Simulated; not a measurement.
`N[SiH2][CH2][GeH3]` + BH₃ → `B[SiH2][CH2][GeH3]` + NH₃  (formal exchange of groups at the Si–N bond)

Isolated molecules relaxed with PBE0-D4/def2-TZVP; ΔE leaves out vibrations. CCSD(T)/CBS is the MP2 limit (def2-TZVPP, def2-QZVPP) plus CCSD(T) − MP2 in def2-TZVPP, frozen cores. This one scheme is used for every species. Functionals use def2-TZVPP. B3LYP here is the variant with VWN-RPA as its local correlation; programs differ in this. For Ge outer-core shells are correlated without core-valence functions, which leaves a few kJ/mol of doubt a bond. Scalar relativity is left out up to krypton. Each species was taken in one conformer, which may not be the lowest.

`N[SiH2][CH2][GeH3]`:

```xyz
13

N     1.288    0.839    1.390
Si   -0.266    0.109    1.357
C    -1.102    0.038   -0.316
Ge    0.063   -0.652   -1.729
H     2.104    0.347    1.066
H     1.402    1.835    1.305
H    -0.097   -1.290    1.836
H    -1.133    0.873    2.296
H    -1.446    1.032   -0.617
H    -1.985   -0.605   -0.250
H     0.815   -1.903   -1.234
H    -0.748   -1.033   -2.981
H     1.105    0.410   -2.125
```

BH₃:

Cartesian coordinates in Å:
```
B 0.000 0.000 0.000
H 1.120 -0.005 0.413
H -0.224 -0.341 -1.121
H -0.896 0.347 0.709
```

`B[SiH2][CH2][GeH3]`:

Z-matrix (Å, degrees):
```
Si
C 1 1.874
B 1 2.010 2 116.4
H 1 1.495 2 109.3 3 -122.5
H 1 1.496 2 109.2 3 121.7
Ge 2 1.958 1 114.1 3 -179.7
H 2 1.094 1 109.5 3 -58.3
H 2 1.094 1 109.5 3 58.8
H 3 1.197 1 119.3 2 -178.7
H 3 1.197 1 123.6 2 1.5
H 6 1.539 2 109.9 1 -60.0
H 6 1.540 2 110.7 1 179.8
H 6 1.539 2 109.9 1 59.7
```

NH₃:

Z-matrix (Å, degrees):
```
N
H 1 1.013
H 1 1.013 2 107.1
H 1 1.013 2 107.1 3 -114.5
```

```json
{"level": "PBE-D4", "ΔE (kcal/mol)": "12.0"}
{"level": "r2SCAN-D4", "ΔE (kcal/mol)": "14.9"}
{"level": "B3LYP-D4", "ΔE (kcal/mol)": "16.2"}
{"level": "CCSD/def2-TZVPP", "ΔE (kcal/mol)": "16.1"}
{"level": "CCSD(T)/def2-TZVPP", "ΔE (kcal/mol)": "15.7"}
{"level": "MP2/def2-QZVPP", "ΔE (kcal/mol)": "18.1"}
{"level": "SCS-MP2/def2-QZVPP", "ΔE (kcal/mol)": "18.2"}
{"level": "MP2/CBS(def2)", "ΔE (kcal/mol)": "18.1"}
```

Question: What does CCSD(T)/CBS give? (Best estimate.)

Answer: Computed: +15.9 kcal/mol. The listed levels differ from it by -3.9, -1.0, 0.3, 0.2, -0.2, 2.2, 2.3, 2.2 kcal/mol.

Largest T1 diagnostic among the species: 0.011.

From PBE to PBE0 (25 % exact exchange), in def2-TZVPP and without D4, ΔE moves by +1.7 kcal/mol. In def2-TZVPP, CCSD(T) changes the Hartree–Fock value by −3.8 kcal/mol (the triples alone add −0.4 kcal/mol) and MP2 changes it by −1.6 kcal/mol.

CCSD(T)/CBS has its own doubt, a few kJ/mol and more with outer-core shells, so smaller differences from it don't rank the levels.

Wall times of runs on species here (4 to 13 atoms): PBE-D4/def2-TZVPP single point (4 runs), 0.65 to 4.8 s each on 2 to 4 threads; B3LYP-D4/def2-TZVPP single point (4 runs), 0.55 to 8.5 s each on 2 to 4 threads; r2SCAN-D4/def2-TZVPP single point (4 runs), 0.9 to 8.5 s each on 2 to 4 threads; CCSD(T)/def2-QZVPP single point (2 runs), 4.6 to 10 s each on 2 threads; PBE0-D4/def2-TZVP relaxation (4 runs), 2 to 55 s each on 2 to 4 threads; CCSD(T)/def2-TZVPP single point (4 runs), 0.85 s to 5 min each on 2 to 4 threads. They ran on various AMD EPYC and Arm Neoverse processors (where recorded). Some hosts were shared with other jobs. The program was a development build.
